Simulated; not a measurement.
`C[O][In]([CH3])[O]C` + `[NH2][AlH][SiH2]S` → `C[O][In]([CH3])[NH2]` + `C[O][AlH][SiH2]S`  (redistribution)

Isolated molecules relaxed with PBE0-D4/def2-TZVP; ΔE leaves out vibrations. CCSD(T)/CBS is the MP2 limit (def2-TZVPP, def2-QZVPP) plus CCSD(T) − MP2 in def2-TZVPP, frozen cores. Elements past krypton have def2 core potentials. For In outer-core shells are correlated without core-valence functions, which leaves a few kJ/mol of doubt a bond. Each species was taken in one conformer, which may not be the lowest.

`C[O][In]([CH3])[O]C`:

Cartesian coordinates in Å:
```
C -1.298 1.443 1.272
O -1.283 1.081 -0.080
In -0.038 -0.198 -0.954
C -0.126 -0.619 -3.031
O 1.290 -1.049 0.254
C 1.415 -0.848 1.633
H -2.182 2.063 1.460
H -0.418 2.033 1.561
H -1.354 0.580 1.950
H -0.210 -1.695 -3.179
H -0.985 -0.115 -3.469
H 0.789 -0.268 -3.509
H 1.505 0.212 1.909
H 0.571 -1.265 2.199
H 2.324 -1.353 1.982
```

`[NH2][AlH][SiH2]S`:

Cartesian coordinates in Å:
```
N 2.222 0.683 0.069
Al 0.880 -0.391 -0.336
Si -1.313 -0.037 0.692
S -2.767 0.012 -0.907
H 2.174 1.444 0.728
H 3.142 0.635 -0.340
H 1.129 -1.525 -1.418
H -1.704 -1.046 1.720
H -1.467 1.300 1.331
H -2.294 -1.075 -1.539
```

`C[O][In]([CH3])[NH2]`:

```xyz
13

C    -1.526   -1.651   -0.777
O    -0.171   -1.352   -0.620
In    0.446    0.371    0.181
C     2.544    0.693    0.297
N    -1.147    1.545    0.570
H    -2.064   -0.907   -1.385
H    -2.060   -1.736    0.183
H    -1.626   -2.618   -1.285
H     3.057   -0.162   -0.141
H     2.852    0.807    1.336
H     2.814    1.598   -0.249
H    -1.070    2.308    1.224
H    -2.050    1.104    0.665
```

`C[O][AlH][SiH2]S`:

Z-matrix (Å, degrees):
```
C
O 1 1.399
H 1 1.095 2 110.0
H 1 1.095 2 110.0 3 118.8
H 1 1.097 2 112.4 3 -120.6
Al 2 1.691 1 135.4 3 120.5
Si 6 2.441 2 109.6 1 -179.9
H 6 1.587 2 119.2 1 0.1
S 7 2.152 6 105.5 2 0.5
H 7 1.491 6 113.3 2 120.3
H 7 1.492 6 113.3 2 -119.4
H 9 1.345 7 93.7 6 -0.6
```

```csv
species,SCS-MP2/def2-QZVPP energy (Eh)
`C[O][In]([CH3])[O]C`,-459.40851
`[NH2][AlH][SiH2]S`,-987.13343
`C[O][In]([CH3])[NH2]`,-400.31888
`C[O][AlH][SiH2]S`,-1046.23309
```

(1) Work out ΔE.

Largest T1 diagnostic among the species: 0.015.

Answers

(1) ΔE = (-400.31888) + (-1046.23309) − (-459.40851) − (-987.13343) = -0.01003 Eh = -26.3 kJ/mol. CCSD(T)/CBS gives -25.5 kJ/mol.

From PBE to PBE0 (25 % exact exchange), in def2-TZVPP and without D4, ΔE moves by −4.0 kJ/mol. At CCSD(T), def2-SVP lies +6.9 kJ/mol from the extrapolated value and def2-TZVPP −0.4 kJ/mol.

Wall times of runs on species here (10 to 15 atoms): PBE0-D4/def2-TZVPP single point (4 runs), 3.9 to 7 s each on 2 to 4 threads, plus one NVIDIA H100 GPU for 2 of the runs; MP2/def2-QZVPP single point (4 runs), 11 to 27 s each on 2 to 4 threads, plus one NVIDIA H100 GPU for 2 of the runs; PBE0-D4/def2-TZVP relaxation (4 runs), 23 s to 2.6 min each on 2 to 4 threads, plus one NVIDIA H100 GPU for 2 of the runs; PBE0-D4/def2-TZVP vibrational analysis (4 runs), 2.6 to 5.5 min each on 2 to 4 threads, plus one NVIDIA H100 GPU for 2 of the runs. They ran on various AMD EPYC and Intel Xeon processors. The hosts and some GPUs were shared with other jobs. The program was a development build.
